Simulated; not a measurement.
Values are calculated unless marked as measured or tabulated.
All-electron atom: Bi in [Xe] 4f14 5d10 6s1.75 6p3.25 (fractional occupations, a model configuration).

Level of theory: scalar-relativistic Kohn-Sham, BLYP, spin-polarised, spherical densities, point nucleus; open shells are filled with parallel spins first (spin-orbit coupling, left out, can overturn this in heavy ions) (a radial shooting solver on a logarithmic mesh with Libxc functionals).

Energy parts (hartree):
part                       energy
total                 -21531.8032
kinetic                24434.3452
electron-nucleus      -53831.9088
Hartree                 8261.3916
exchange-correlation    -395.6313

Orbitals (lengths in bohr, moments of r in powers of bohr; r(max) is where P^2 peaks; r(90%) holds 90 % of the orbital's charge):
orbital	occ.	eigenvalue (hartree)	r(90%)	<r^2>	r(max)
1s up	1	-3333.064	0.0290	0.0003459	0.009652
1s down	1	-3333.062	0.0290	0.0003459	0.009652
2s up	1	-598.8577	0.103	0.005240	0.05617
2s down	1	-598.8571	0.103	0.005240	0.05617
2p up	3	-512.1562	0.0988	0.004485	0.04690
2p down	3	-512.1552	0.0988	0.004485	0.04690
3s up	1	-144.5498	0.252	0.03368	0.1584
3s down	1	-144.5489	0.252	0.03368	0.1584
3p up	3	-119.7889	0.260	0.03501	0.1589
3p down	3	-119.7879	0.260	0.03501	0.1589
3d up	5	-94.95415	0.244	0.02901	0.1294
3d down	5	-94.95325	0.244	0.02901	0.1294
4s up	1	-33.16964	0.540	0.1604	0.3557
4s down	1	-33.16812	0.540	0.1604	0.3557
4p up	3	-25.05952	0.583	0.1841	0.3759
4p down	3	-25.05788	0.583	0.1841	0.3759
4d up	5	-15.80160	0.628	0.2059	0.3815
4d down	5	-15.79976	0.628	0.2059	0.3815
4f up	7	-5.60708	0.698	0.2322	0.3419
4f down	7	-5.60498	0.698	0.2322	0.3419
5s up	1	-5.80226	1.18	0.7723	0.7700
5s down	1	-5.79803	1.18	0.7722	0.7701
5p up	3	-3.52353	1.37	1.013	0.8597
5p down	3	-3.51914	1.36	1.011	0.8599
5d up	5	-0.99854	1.87	1.782	1.034
5d down	5	-0.98688	1.85	1.750	1.032
6s up	1	-0.55251	3.17	5.333	1.875
6s down	0.75	-0.50598	3.17	5.293	1.855
6p up	3	-0.18617	4.53	10.38	2.444
6p down	0.25	-0.13882	4.83	11.52	2.450

The highest occupied level is 6p down at -3.778 eV. The density falls to 0.001 e/bohr^3 at r = 4.78 bohr. Summed over all electrons, <r^2> = 75.94 bohr^2, which gives a Langevin (diamagnetic) susceptibility term of -60.1 x 10^-6 cm^3/mol.

Run time: the run behind this took 0.43 s on one thread (processor not recorded).
